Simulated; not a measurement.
# Nudged elastic band run: H3OSTe, charge +1

Input file:

```yaml
crystal:
  periodic: [false, false, false]
  atoms:
    - { symbol: O, position_ang: [-1.19387, 0.359078, -0.586321] }
    - { symbol: S, position_ang: [0.673329, -0.803682, -0.570965] }
    - { symbol: Te, position_ang: [1.297754, -0.960257, 1.616997] }
    - { symbol: H, position_ang: [-1.912217, -0.180001, -0.969187] }
    - { symbol: H, position_ang: [-1.092128, 1.138651, -1.165207] }
    - { symbol: H, position_ang: [2.227134, 0.446211, 1.674672] }
total_charge: 1
basis:
  gaussian: { orbitals: def2-SVP }
hamiltonian:
  xc: b3lyp
  dispersion: d4
neb:
  order_check: false
  images: 6
  f_tol: 0.05
  max_iterations: 60
  climbing: false
  final_atoms:
    - { symbol: O, position_ang: [-1.06365561, 0.46363457, -0.48778324] }
    - { symbol: S, position_ang: [1.1899169, -0.63740127, 0.0169448] }
    - { symbol: Te, position_ang: [1.2127854, -1.67231585, 2.06626179] }
    - { symbol: H, position_ang: [-1.61656899, -0.13297971, -1.01878213] }
    - { symbol: H, position_ang: [-1.11429013, 1.31612527, -0.95267339] }
    - { symbol: H, position_ang: [1.39181443, 0.66293699, 0.37602117] }
  initial_path:
    images:
      - { positions_ang: [[-1.19387, 0.359078, -0.586321], [0.673329, -0.803682, -0.570965], [1.297754, -0.960257, 1.616997], [-1.912217, -0.180001, -0.969187], [-1.092128, 1.138651, -1.165207], [2.227134, 0.446211, 1.674672]] }
      - { positions_ang: [[-1.1520251, 0.35169035, -0.54595794], [0.7301658, -0.75359946, -0.51038596], [1.27104528, -0.96546942, 1.67892541], [-1.83647521, -0.19014197, -0.97111475], [-1.04874216, 1.15334866, -1.08615902], [2.0360334, 0.40417184, 1.43468126]] }
      - { positions_ang: [[-1.1101802, 0.34430271, -0.50559489], [0.7870026, -0.70351693, -0.44980692], [1.24433656, -0.97068183, 1.74085382], [-1.76073343, -0.20028294, -0.9730425], [-1.00535633, 1.16804632, -1.00711103], [1.84493279, 0.36213268, 1.19469052]] }
      - { positions_ang: [[-1.0683353, 0.33691506, -0.46523183], [0.8438394, -0.65343439, -0.38922789], [1.21762784, -0.97589425, 1.80278223], [-1.68499164, -0.21042391, -0.97497025], [-0.96197049, 1.18274398, -0.92806305], [1.65383219, 0.32009351, 0.95469978]] }
      - { positions_ang: [[-1.04973324, 0.35185171, -0.45115501], [0.91763767, -0.62968, -0.30524077], [1.20548947, -1.07761694, 1.86696292], [-1.64275621, -0.20370658, -0.98205527], [-0.96513651, 1.20809744, -0.8977011], [1.53450082, 0.35105437, 0.76917823]] }
      - { positions_ang: [[-1.05437403, 0.38911266, -0.46336442], [1.00839742, -0.63225376, -0.19784558], [1.20792145, -1.27584991, 1.93339588], [-1.63402714, -0.18013096, -0.99429756], [-1.01485438, 1.24410672, -0.9160252], [1.48693869, 0.45501524, 0.63812588]] }
      - { positions_ang: [[-1.05901482, 0.42637361, -0.47557383], [1.09915716, -0.63482751, -0.09045039], [1.21035342, -1.47408288, 1.99982884], [-1.62529806, -0.15655534, -1.00653985], [-1.06457226, 1.280116, -0.93434929], [1.43937656, 0.55897612, 0.50707352]] }
      - { positions_ang: [[-1.06365561, 0.46363457, -0.48778324], [1.1899169, -0.63740127, 0.0169448], [1.2127854, -1.67231585, 2.06626179], [-1.61656899, -0.13297971, -1.01878213], [-1.11429013, 1.31612527, -0.95267339], [1.39181443, 0.66293699, 0.37602117]] }
```

Run as:

```bash
$ dft run input.yaml --threads 1 --pin off --max-ram 2048MiB --backend cpu --events-out ev --progress --plain --runs-dir out
```

Output, in part (warnings, iteration lines, the closing report on the highest movable image, with atoms numbered from 0):

```
NEB end point (image 0): max|allowed force component| = 1.696e-2 eV/Å (the criterion of neb.relax_end_points is 1.000e-2)
NEB end point (image 7): max|allowed force component| = 1.759e-2 eV/Å (the criterion of neb.relax_end_points is 1.000e-2)
NEB iter   1: max|band force component| = 2.975e0 eV/Å  barrier→ = 1.6779 eV  barrier← = 1.6250 eV  Δτ_max = 0.1964 Å  (231 SCF iters)
NEB iter   2: max|band force component| = 6.568e-1 eV/Å  barrier→ = 1.4818 eV  barrier← = 1.4289 eV  Δτ_max = 0.0421 Å  (199 SCF iters)
NEB iter   3: max|band force component| = 2.447e-1 eV/Å  barrier→ = 1.4628 eV  barrier← = 1.4099 eV  Δτ_max = 0.0243 Å  (198 SCF iters)
NEB iter   4: max|band force component| = 8.340e-2 eV/Å  barrier→ = 1.4494 eV  barrier← = 1.3965 eV  Δτ_max = 0.0274 Å  (198 SCF iters)
NEB iter   5: max|band force component| = 1.098e-1 eV/Å  barrier→ = 1.4268 eV  barrier← = 1.3739 eV  Δτ_max = 0.0137 Å  (193 SCF iters)
NEB iter   6: max|band force component| = 6.012e-2 eV/Å  barrier→ = 1.4112 eV  barrier← = 1.3583 eV  Δτ_max = 0.0062 Å  (193 SCF iters)
NEB iter   7: max|band force component| = 4.536e-2 eV/Å  barrier→ = 1.4074 eV  barrier← = 1.3545 eV  Δτ_max = 0.0000 Å  (383 SCF iters)
Total energy: -20212.68681485 eV, -742.8025397945 hartree
Atom 0 at    -1.152684     0.400012    -0.511491 Å, force    -0.073007     0.073298    -0.035637 eV/Å
Atom 1 at     0.983633    -0.577069    -0.278182 Å, force     0.462181     0.351506     0.481908 eV/Å
Atom 2 at     1.310890    -1.163739     1.987141 Å, force    -0.060914    -0.410787     0.398140 eV/Å
Atom 3 at    -1.751208    -0.175475    -1.021989 Å, force     0.005050    -0.007090     0.009563 eV/Å
Atom 4 at    -1.080979     1.221586    -1.029806 Å, force    -0.041530     0.031071     0.000250 eV/Å
Atom 5 at     1.690349     0.294685     0.854316 Å, force    -0.291779    -0.037998    -0.854224 eV/Å
Dipole moment:    -0.453321     0.387180    -0.677380 e Å
```

The run converged. No image climbed, so the highest image needn't sit at the top of the path. The orbitals stay closed-shell, which can raise the energy where a bond breaks towards radicals; this wasn't checked here. Limits of this set-up: the dipole of an ion depends on the origin.

Final band (atoms are numbered from 1 in the order of the input):

```json
{"image": "0", "path coordinate (Å)": "0.00", "energy (kJ/mol)": "0.0", "Te3–H6 (Å)": "1.69", "S2–H6 (Å)": "3.00"}
{"image": "1", "path coordinate (Å)": "0.34", "energy (kJ/mol)": "5.8", "Te3–H6 (Å)": "1.67", "S2–H6 (Å)": "2.81"}
{"image": "2", "path coordinate (Å)": "0.68", "energy (kJ/mol)": "44.1", "Te3–H6 (Å)": "1.65", "S2–H6 (Å)": "2.42"}
{"image": "3", "path coordinate (Å)": "1.01", "energy (kJ/mol)": "113.3", "Te3–H6 (Å)": "1.70", "S2–H6 (Å)": "2.01"}
{"image": "4", "path coordinate (Å)": "1.35", "energy (kJ/mol)": "135.8", "Te3–H6 (Å)": "1.89", "S2–H6 (Å)": "1.59"}
{"image": "5", "path coordinate (Å)": "1.69", "energy (kJ/mol)": "67.0", "Te3–H6 (Å)": "2.26", "S2–H6 (Å)": "1.38"}
{"image": "6", "path coordinate (Å)": "2.03", "energy (kJ/mol)": "16.5", "Te3–H6 (Å)": "2.65", "S2–H6 (Å)": "1.35"}
{"image": "7", "path coordinate (Å)": "2.37", "energy (kJ/mol)": "5.1", "Te3–H6 (Å)": "2.89", "S2–H6 (Å)": "1.36"}
```

The run took 120 s on 1 thread of Arm Neoverse V2, on a shared host, peak memory 0.15 GiB.
